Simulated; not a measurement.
A set of 12 reactions (ligand exchange), with CCSD(T)/CBS values in kJ/mol:

| reaction | ΔE |
| --- | --- |
| `C[SiH2]O[SiH2]F` + `N[Si](O)(O)F` → `O[Si](O)(F)N[SiH2]F` + `C[SiH2]O` | 56.0 |
| `[F][Ga]([Cl])[GeH3]` + `N=C1O[SiH2]1` → `[GeH3]/[N]=C1\O[SiH2]1` + `[F][GaH][Cl]` | 36.5 |
| `[AlH2][S][AlH][SiH3]` + `C[Si](O)(F)Cl` → `C[Si](F)(Cl)[O][AlH2]` + `[SiH3][AlH][SH]` | -35.8 |
| `C#CBO` + CH₃SH → `CSBO` + `C#C` | -23.3 |
| `O[SiH](F)[SiH](Cl)Cl` + `N[SiH](O)Cl` → `O[Si@H](F)N[Si@H](O)Cl` + `Cl[SiH2]Cl` | -102.8 |
| `[NH2][Hf]([Cl])([Cl])[Cl]` + HCl → `[Cl][Hf]([Cl])([Cl])[Cl]` + NH₃ | -86.5 |
| `C[SiH2][SnH2][SH]` + `SS` → `C[SiH2]SS` + `[SH][SnH3]` | -29.6 |
| `OC(F)(F)[SiH2]Cl` + `S[SiH](Cl)Cl` → `Cl[SiH2]S[SiH](Cl)Cl` + `OC(F)F` | -100.5 |
| `[F][Ga]([Cl])[GeH3]` + `BNC` → `B[N](C)[GeH3]` + `[F][GaH][Cl]` | 49.8 |
| `C[SiH2]O[SiH2]F` + `PS` → `C[SiH2]SP` + `O[SiH2]F` | 47.4 |
| `C#[C][AlH2]` + `NCS` → `[AlH2][NH]CS` + `C#C` | -43.5 |
| `[AlH2][BH]O[SiH3]` + `O=CN[SiH3]` → `O=C[N]([AlH2])[SiH3]` + `BO[SiH3]` | -136.3 |

Computed with an electronic-structure code on PBE0-D4/def2-TZVP structures; ΔE is electronic, products minus reactants. CCSD(T)/CBS adds triple-zeta CCSD(T) − MP2 to the extrapolated MP2 energy (def2 sets, frozen cores). This one scheme is used for every species. Functionals use def2-TZVPP. Elements past krypton have def2 core potentials. For Ga, Ge, Hf, Sn outer-core shells are correlated without core-valence functions, which leaves a few kJ/mol of doubt a bond. Scalar relativity is left out up to krypton. One conformer a species, not always the lowest. Close contacts that the SMILES don't draw, and that count in the energies: H···Al 2.01 Å in `[AlH2][S][AlH][SiH3]`.

**Question.** Give the mean, mean absolute and largest difference (level minus CCSD(T)/CBS, kJ/mol) for: PBE-D4, r2SCAN-D4, PBE0-D4, ωB97X-V, ωB97M-V, PBE, r2SCAN, PBE0, HF/def2-TZVPP, SCS-MP2/def2-TZVPP, CCSD/def2-TZVPP, MP2/def2-QZVPP, HF/CBS(def2), MP2/CBS(def2). (An estimate is asked.)

**Answer.** The program gave:
```tsv
level	mean	mean absolute	largest
PBE-D4	5.8	9.7	24.2
r2SCAN-D4	1.9	3.5	8.4
PBE0-D4	4.0	7.0	15.5
ωB97X-V	1.0	2.6	5.9
ωB97M-V	0.2	2.0	-5.6
PBE	7.6	10.7	25.2
r2SCAN	2.4	3.8	8.4
PBE0	5.5	7.5	16.6
HF/def2-TZVPP	-1.0	11.7	-37.9
SCS-MP2/def2-TZVPP	-3.9	5.9	-12.4
CCSD/def2-TZVPP	-0.3	3.9	-11.2
MP2/def2-QZVPP	-4.6	4.8	-11.6
HF/CBS(def2)	-1.2	12.5	-40.6
MP2/CBS(def2)	-4.1	4.7	-10.9
```

The largest T1 diagnostic in the set is 0.017, for `N=C1O[SiH2]1` (customary mark 0.02).

CCSD(T)/CBS is a level of theory with its own doubt, and the functionals carry their triple-zeta basis error, so these figures describe this set and don't rank the functionals.

Wall-clock times of runs on species here (2 to 12 atoms): PBE-D4/def2-TZVPP single point (44 runs), 0.25 to 8 s each on 2 to 4 threads, plus one NVIDIA H100 GPU for 3 of the runs; B97M-V/def2-TZVPP single point (37 runs), 0.7 to 20 s each on 2 to 4 threads; MP2/def2-QZVPP single point (37 runs), 4 to 48 s each on 2 to 4 threads, plus one NVIDIA H100 GPU for 4 of the runs; PBE0-D4/def2-TZVP vibrational analysis (36 runs), 1.5 s to 4.7 min each on 2 to 4 threads, plus one NVIDIA H100 GPU for one of the runs. They ran on various AMD EPYC, Arm Neoverse and Intel Xeon processors (where recorded). Some hosts and some GPUs were shared, and the program was a development build.
